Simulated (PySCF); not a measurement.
Several orderings of computed values.

Each SMILES stands for a single optimised conformer of the isolated species, non-relativistic unless stated; the electronic structure was computed with PySCF and density fitting.

Dipoles, sizes and rotational constants follow the conformer. The torsions of the flexible species, by atom-mapped SMILES:
- `[CH3:1][CH2:2][NH:3]/[N:4]=[CH:5]\[CH2:6][CH:7]([CH3:8])[CH3:9]`: C1–C2–N3–N4 -83°, C2–N3–N4–C5 161°, N4–C5–C6–C7 -106°, C5–C6–C7–C8 67°
- `[CH3:1][C:2]1=[C:3]([C:4]#[N:5])[CH2:6][O:7][C@@H:8]1[CH2:9][F:10]`: O7–C8–C9–F10 -75°
- `[CH3:1][CH2:2][C@H:3]([C:4]#[N:5])[CH:6]([C:7]#[N:8])[C:9]#[N:10]`: C1–C2–C3–C4 -65°, C2–C3–C6–C7 -66°
- `[CH2:1]=[C:2]([F:3])[CH2:4][Si@:5]([CH3:6])([SiH3:7])[CH2:8][C:9]#[N:10]`: C1–C2–C4–Si5 -112°, C2–C4–Si5–C6 67°, C4–Si5–C8–C9 63°
- `[CH2:1]=[CH:2][C@@H:3]([O:4][CH3:5])[O:6][C:7](=[O:8])[O-:9]`: C1–C2–C3–O4 -141°, C2–C3–O4–C5 -179°, C2–C3–O6–C7 131°, C3–O6–C7–O8 -3°

The conformers of `CC(C)NN1CCCC1`, `CCNN1CCCCC1` and `N#C[C@@H]1CCC[C@@]2(F)O[C@@H]12` aren't listed.

Question: Rank by HOMO–LUMO gap, highest first (PBE0/pcSseg-1 at GFN2-xTB geometries).
A. `[C@@H]1(C)C([C@@H]1C)=C`
B. `CC(C)NN1CCCC1`
C. `CCNN1CCCCC1`
D. `CC1=C(C#N)CO[C@@H]1CF`
E. `CC[C@H](C#N)C(C#N)C#N`
F. `CCN/N=C\CC(C)C`
G. `N#C[C@@H]1CCC[C@@]2(F)O[C@@H]12`

Answer: G (9.26 eV), E (9.12 eV), C (7.95 eV), A (7.65 eV), B (7.26 eV), F (6.59 eV), D (6.07 eV).

By how much do the two ends of that ranking differ?

By 3.19 eV, between `N#C[C@@H]1CCC[C@@]2(F)O[C@@H]12` and `CC1=C(C#N)CO[C@@H]1CF`.

Question: Rank by dipole moment, lowest first (PBE0/pcSseg-1 at GFN2-xTB geometries).
A. `CC[C@H](C#N)C(C#N)C#N`
B. `CC1=C(C#N)CO[C@@H]1CF`
C. `C=C(F)C[Si@](C)([SiH3])CC#N`
D. `C=C1[C@@H](C)[C@H]1C`
E. `C(C(C)C)/C=N\NCC`

Answer: D (0.53 D), E (1.92 D), A (3.26 D), B (4.45 D), C (4.76 D).

Question: Rank by smallest rotational constant, highest first (GFN2-xTB).
A. `[CH2-]C#N`
B. `CCN/N=C\CC(C)C`
C. `[CH2]C#N` [radical]
D. `O(C(=O)[O-])[C@@H](C=C)OC`

Answer: C (10.194 GHz), A (10.137 GHz), D (0.969 GHz), B (0.679 GHz).

By how much do the two ends of that ranking differ?

By 9.515 GHz, between `[CH2]C#N` [doublet state] and `CCN/N=C\CC(C)C`.

Question: Rank by HOMO energy, highest first (PBE0/pcSseg-1 at GFN2-xTB geometries).
A. `CC[C@H](C#N)C(C#N)C#N`
B. `C=C1[C@@H](C)[C@H]1C`
C. `C1CCN(NCC)CC1`
D. `N#C[C@@H]1CCC[C@@]2(F)O[C@@H]12`
E. `CC(C)NN1CCCC1`
F. `CC1=C(C#N)CO[C@@H]1CF`

Answer: E (-6.07 eV), C (-6.41 eV), B (-7.36 eV), F (-7.46 eV), D (-8.70 eV), A (-10.05 eV).

Timing: 11 timed runs behind this (inputs of 5 to 25 atoms) took 2.4 s to 2.4 min of wall time each (median 42 s), on one thread of various AMD EPYC, Arm Neoverse and Intel Xeon processors (where recorded). Some hosts were shared with other jobs.
